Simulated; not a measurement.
Reactions of CH8ClNSi2, SMILES `NC([SiH3])[SiH2]Cl`.

Program: an electronic-structure code. Geometries: PBE0-D4/def2-TZVP. ΔE: electronic, gas phase. CBS: MP2 limit from def2 TZ/QZ plus the TZ coupled-cluster correction, frozen cores. This one scheme is used for every species, atoms too. DFT in def2-TZVPP. Open shells (•) are unrestricted, without spin–orbit coupling. Spin–orbit coupling would lower the free atoms: a little for C, Cl, Si. Bonds to Se are less sure, by a few kJ/mol each and by 10 to 20 or more in all where they break to atoms, as the def2 sets lack core-valence functions. Scalar relativity is left out up to krypton. Each species was taken in one conformer, which may not be the lowest.

```json
{"reaction": "`NC([SiH3])[SiH2]Cl` + `NC[SeH]` → `NC[Se][SiH3]` + `NC[SiH2]Cl`", "CCSD(T)/CBS(def2) (eV)": "-0.81"}
{"reaction": "`NC([SiH3])[SiH2]Cl` + H₂O → `OC([SiH3])[SiH2]Cl` + NH₃", "CCSD(T)/CBS(def2) (eV)": "0.23"}
{"reaction": "`NC([SiH3])[SiH2]Cl` + `BNC` → `BN(C)[SiH2]Cl` + `NC[SiH3]`", "CCSD(T)/CBS(def2) (eV)": "-0.49"}
{"reaction": "`NC([SiH3])[SiH2]Cl` → C• + Cl• + 8 H• + N• + 2 Si•", "CCSD(T)/CBS(def2) (eV)": "?"}
{"reaction": "`NC([SiH3])[SiH2]Cl` → `NC[SiH2]Cl` + `[SiH2]`", "CCSD(T)/CBS(def2) (eV)": "?"}
{"reaction": "`NC([SiH3])[SiH2]Cl` + `CS[Si]O` → `CS[Si]O[SiH3]` + `NC[SiH2]Cl`", "CCSD(T)/CBS(def2) (eV)": "-1.03"}
{"reaction": "`NC([SiH3])[SiH2]Cl` → `CN([SiH3])[SiH2]Cl`", "CCSD(T)/CBS(def2) (eV)": "?"}
{"reaction": "`NC([SiH3])[SiH2]Cl` + `OC(F)F` → `OC(F)(F)[SiH2]Cl` + `NC[SiH3]`", "CCSD(T)/CBS(def2) (eV)": "0.39"}
{"reaction": "`NC([SiH3])[SiH2]Cl` + H₂ → `NC[SiH2]Cl` + SiH₄", "CCSD(T)/CBS(def2) (eV)": "-0.29"}
{"reaction": "`NC([SiH3])[SiH2]Cl` + `CCS` → `CCS[SiH2]Cl` + `NC[SiH3]`", "CCSD(T)/CBS(def2) (eV)": "-0.64"}
```

(1) Fill in the missing values. (An estimate is asked.)

Largest T1 diagnostic: 0.014, for `CS[Si]O[SiH3]`.

## Answers

(1) The program gave: `NC([SiH3])[SiH2]Cl` → C• + Cl• + 8 H• + N• + 2 Si•: +44.09 eV; `NC([SiH3])[SiH2]Cl` → `NC[SiH2]Cl` + `[SiH2]`: +2.37 eV; `NC([SiH3])[SiH2]Cl` → `CN([SiH3])[SiH2]Cl`: -1.36 eV.

Wall-clock times of runs on species here (2 to 13 atoms): PBE0-D4/def2-TZVPP single point (20 runs), 0.05 to 5.5 s each on 2 to 4 threads; PBE0-D4/def2-TZVP relaxation (20 runs), 0.15 to 63 s each on 2 to 4 threads; CCSD(T)/def2-TZVPP single point (20 runs), 0.1 s to 15 min each on 2 to 4 threads, plus one NVIDIA H100 GPU for one of the runs; PBE0-D4/def2-TZVP vibrational analysis (16 runs), 0.15 s to 3.6 min each on 2 to 4 threads. They ran on various AMD EPYC, Arm Neoverse and Intel Xeon processors (where recorded). Some hosts and some GPUs were shared with other jobs. The program was a development build.
